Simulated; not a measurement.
Results of a calculation; reference values are marked as such.
Species: Fm4+. Configuration: [Rn] 5f10. Level of theory: scalar-relativistic Kohn-Sham, r2SCAN, spin-polarised, spherical densities, finite nucleus; open shells are filled with parallel spins first (spin-orbit coupling, left out, can overturn this in heavy ions); meta-GGA in the generalised Kohn-Sham scheme; Fermi nuclear charge, rms radius 5.89 fm (estimated from 0.836 A^(1/3) + 0.57 fm) (a radial shooting solver on a logarithmic mesh with Libxc functionals).

Local quantities along the radius. ELF = 1/(1 + alpha^2) is the electron localisation function; alpha = (tau - tau_W)/tau_unif compares the Pauli kinetic energy density with that of the uniform gas (summed over spins); s = |grad rho|/(2 (3 pi^2)^(1/3) rho^(4/3)) is the reduced gradient; -r V(r) is the screened charge that the Kohn-Sham potential of spin up presents (atomic units). tau is taken from the large components.

r (bohr),ELF,alpha,s,-r V(r)
0.00104,1.000,0.02022,0.9317,99.29
0.001201,1.000,0.02216,0.8765,99.17
0.001387,0.999,0.02453,0.8290,99.03
0.001602,0.999,0.02744,0.7887,98.87
0.001865,0.999,0.03130,0.7537,98.67
0.002154,0.999,0.03597,0.7273,98.46
0.002487,0.998,0.04198,0.7071,98.21
0.002872,0.998,0.04988,0.6931,97.93
0.003317,0.996,0.06044,0.6850,97.61
0.003831,0.994,0.07487,0.6829,97.24
0.00446,0.991,0.09638,0.6870,96.80
0.005151,0.984,0.1258,0.6967,96.33
0.005948,0.972,0.1690,0.7114,95.80
0.00687,0.948,0.2334,0.7297,95.19
0.007934,0.901,0.3307,0.7484,94.52
0.009163,0.815,0.4766,0.7616,93.73
0.01067,0.671,0.7001,0.7581,92.76
0.01232,0.513,0.9737,0.7230,91.71
0.01423,0.391,1.249,0.6447,90.58
0.01643,0.337,1.403,0.5281,89.39
0.01898,0.357,1.341,0.4051,88.05
0.02209,0.453,1.099,0.3132,86.44
0.02551,0.581,0.8491,0.2823,84.82
0.02946,0.689,0.6715,0.2986,83.00
0.03403,0.744,0.5870,0.3449,80.97
0.0393,0.736,0.5986,0.4047,78.74
0.04538,0.656,0.7234,0.4587,76.30
0.05283,0.501,0.9986,0.4739,73.47
0.06102,0.373,1.296,0.4089,70.61
0.07047,0.359,1.337,0.2857,67.53
0.08138,0.468,1.066,0.2032,64.49
0.09398,0.619,0.7845,0.2134,61.20
0.1085,0.699,0.6565,0.2875,57.69
0.1264,0.659,0.7186,0.3880,53.77
0.1459,0.493,1.014,0.4430,49.87
0.1685,0.332,1.417,0.3668,45.89
0.1946,0.360,1.334,0.2031,42.07
0.2248,0.548,0.9083,0.1569,38.36
0.2617,0.695,0.6619,0.2420,34.41
0.3022,0.701,0.6533,0.3738,30.71
0.349,0.570,0.8681,0.5057,27.16
0.4031,0.357,1.342,0.5359,23.80
0.4655,0.301,1.523,0.3738,20.75
0.5376,0.470,1.061,0.2472,18.22
0.6259,0.630,0.7664,0.2924,15.60
0.7228,0.621,0.7816,0.3906,13.26
0.8347,0.528,0.9446,0.4686,11.18
0.964,0.452,1.101,0.4978,9.464
1.113,0.455,1.094,0.5064,8.107
1.286,0.516,0.9692,0.5594,7.064
1.497,0.561,0.8838,0.7060,6.232
1.729,0.535,0.9326,0.9546,5.627
1.996,0.421,1.172,1.366,5.108
2.306,0.242,1.770,2.066,4.747
2.663,0.087,3.229,3.330,4.423
3.075,0.019,7.190,5.774,4.324
3.58,0.002,21.22,11.33,4.200
4.135,0.000,76.03,23.73,4.104
4.775,0.000,356.1,55.51,4.043

On this mesh the ELF has minima near r = 0.016, 0.070, 0.17, 0.47, 0.96 bohr, which separate the shells, and maxima near 0.034 (0.74), 0.11 (0.70), 0.30 (0.70), 0.63 (0.63), 1.5 (0.56).

The run behind this took 0.41 s on one thread (processor not recorded).
